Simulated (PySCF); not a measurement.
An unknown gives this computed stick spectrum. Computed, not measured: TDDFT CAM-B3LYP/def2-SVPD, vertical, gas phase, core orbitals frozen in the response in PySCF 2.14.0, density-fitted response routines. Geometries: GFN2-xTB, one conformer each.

```csv
state,E (eV),f,"main configurations (H = HOMO, L = LUMO)"
S1,6.40,0.265,H→L (70%)
S2,6.47,0.045,"H→L+2 (67%), H→L+1 (23%)"
S3,6.60,0.013,"H→L+1 (59%), H→L+2 (16%), H→L (12%)"
S4,6.81,0.0003,"H-1→L (37%), H-1→L+1 (19%), H-2→L (16%)"
S5,7.03,0.0002,"H-2→L (36%), H-2→L+1 (22%), H-1→L (18%)"
S6,7.20,0.0014,"H→L+3 (70%), H→L+5 (12%), H→L+4 (9%)"
S7,7.52,0.028,"H→L+4 (72%), H→L+5 (10%)"
S8,7.62,0.143,"H-2→L+2 (32%), H-1→L+2 (24%), H-1→L+1 (13%)"
```

Triplets computed (Tamm–Dancoff): 4.23, 6.25, 6.34 eV.

Orbital energies (eV): HOMO-3 -10.92, HOMO-2 -9.73, HOMO-1 -9.54, HOMO -8.28, LUMO 1.02, LUMO+1 1.15, LUMO+2 1.26.

Task: Which structure fits?
A. `[SiH3][SiH2]C1CCC1`
B. `[SiH2]1C[C@]1(C=C)[SiH3]`
C. `[SiH3]CC1=C[SiH2]C1`

Result: C. Its S1 lies at 6.40 eV; the nearest of the others has S1 at 6.88 eV. S1 is HOMO→LUMO (70%). Löwdin shares by element: HOMO carbon 75% (atoms not listed hold the other 25%); LUMO carbon 30% or more, silicon 28% (atoms not listed hold the other 42%). At the same level the other candidates give, for their lowest levels:
- `[SiH3][SiH2]C1CCC1`: 6.88 eV (f 0.041); 7.05 eV (f 0.011); 7.37 eV (f 0.019); 7.70 eV (f 0.017); 7.71 eV (f 0.008); T1 6.12 eV; HOMO -9.10, LUMO 0.84 eV
- `C=C[C@]1([SiH3])C[SiH2]1`: 5.35 eV (f 0.220); 6.02 eV (f 0.046); 6.23 eV (f 0.112); 6.39 eV (f 0.044); 6.62 eV (f 0.078); T1 3.85 eV; HOMO -7.54, LUMO 0.53 eV

Conformer computed: `[SiH3:1][CH2:2][C:3]1=[CH:4][SiH2:5][CH2:6]1`: Si1–C2–C3–C4 -100°.

Timing: 3 timed runs behind this (TDDFT CAM-B3LYP/def2-SVPD; inputs of 16 to 18 atoms) took 46 s to 1.8 min of wall time each, on one thread of Arm Neoverse N1 or Intel Xeon at 2.5 GHz (where recorded). Some hosts were shared, so the times are rough.
